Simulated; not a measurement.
Cl$_{2}$CrO$_{2}$ (SMILES [O]=[Cr](=[O])([Cl])[Cl]), singlet, at a GFN2-xTB geometry (such geometries of metal compounds can be far from the true shape).

The program was given this input:
Input:
```yaml
crystal:
  periodic: [false, false, false]
  atoms:
    - {symbol: Cr, position_ang: [0.36161990, -0.06306063, 0.11655214]}
    - {symbol: O, position_ang: [1.44045237, -0.59234025, -0.86408389]}
    - {symbol: O, position_ang: [0.79045337, 0.20330658, 1.58311746]}
    - {symbol: Cl, position_ang: [-0.38616068, 1.66825371, -0.64495912]}
    - {symbol: Cl, position_ang: [-1.17419951, -1.39615227, 0.14204619]}
basis:
  gaussian:
    orbitals: 3-21G.json
hamiltonian:
  xc: r2scan
```
The basis file holds 3-21G in the JSON format of the Basis Set Exchange.

Task: What does this run give for the total energy, number of basis functions?

Result: 
```yaml
total_energy: -2104.9518 Eh
number_of_basis_functions: 73
```
